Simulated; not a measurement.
Consider the substitution at a C–C bond: `C#CCC[SiH3]` + `C=N` → `C=NC[SiH3]` + `C#CC`.

Calculated with an electronic-structure code (gas phase, PBE0-D4/def2-TZVP geometries, no zero-point term in ΔE). CCSD(T)/CBS adds triple-zeta CCSD(T) − MP2 to the extrapolated MP2 energy (def2 sets, frozen cores). This one scheme is used for every species. DFT in def2-TZVPP. One conformer a species, not always the lowest.

```
             level  ΔE (kcal/mol)
         r2SCAN-D4            1.0
           PBE0-D4            1.6
           ωB97M-V            2.4
    MP2/def2-TZVPP            2.9
   CCSD/def2-TZVPP            3.1
SCS-MP2/def2-QZVPP            2.9
      HF/CBS(def2)            2.5
    CCSD/CBS(def2)            3.1
```

(1) What does CCSD(T)/CBS give? (Best estimate.)

Largest T1 diagnostic among the species: 0.012.

## Answers

(1) The calculation gave: +3.0 kcal/mol. The listed levels differ from it by -2.0, -1.4, -0.6, -0.1, 0.1, -0.1, -0.5, 0.1 kcal/mol.

From PBE to PBE0 (25 % exact exchange), in def2-TZVPP and without D4, ΔE moves by +0.9 kcal/mol.

CCSD(T)/CBS has its own doubt, a few kJ/mol and more with outer-core shells, so smaller differences from it don't rank the levels.

Wall times of runs on species here (5 to 13 atoms): PBE0-D4/def2-TZVPP single point (4 runs), 0.75 to 3.9 s each; CCSD(T)/def2-TZVPP single point (4 runs), 2.5 s to 7.4 min each. They ran on 2 to 4 threads of Arm Neoverse V1 or Arm Neoverse V2 (where recorded). Some hosts were shared with other jobs. The program was a development build.
